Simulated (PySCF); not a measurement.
# How the electrostatic solvation energy scales with the dielectric constant

System: C3H8AlClO (SMILES C[CH](C)[Al]([OH])[Cl]), singlet, geometry from GFN2-xTB (such geometries of metal compounds can be far from the true shape). Level: PySCF with PBE0/6-31G. Sums are taken with unrounded values, so a last digit can differ.

IEF-PCM at a fixed geometry gives E(solvent) - E(gas) = -7.13 kcal/mol in water (ε = 78.3553). Other solvents: acetonitrile (ε = 35.688), tetrahydrofuran (ε = 7.4257), chloroform (ε = 4.7113), toluene (ε = 2.3741).

Problem. Estimate the other solvents by scaling with f(ε) = (ε - 1)/(2ε + 1) (Onsager, for a dipole).

Solution. f = 0.4905 for water; each estimate is -7.13 × f(ε)/0.4905.
| solvent | f(ε) | estimate (kcal/mol) | IEF-PCM run (kcal/mol) |
|---|---|---|---|
| acetonitrile | 0.4793 | -6.97 | -6.95 |
| tetrahydrofuran | 0.4054 | -5.90 | -5.78 |
| chloroform | 0.3561 | -5.18 | -5.02 |
| toluene | 0.2390 | -3.48 | -3.29 |
The scaling leaves out higher multipoles, the cavity's shape and the solute's polarisation. Cavity and dispersion terms are in neither column.
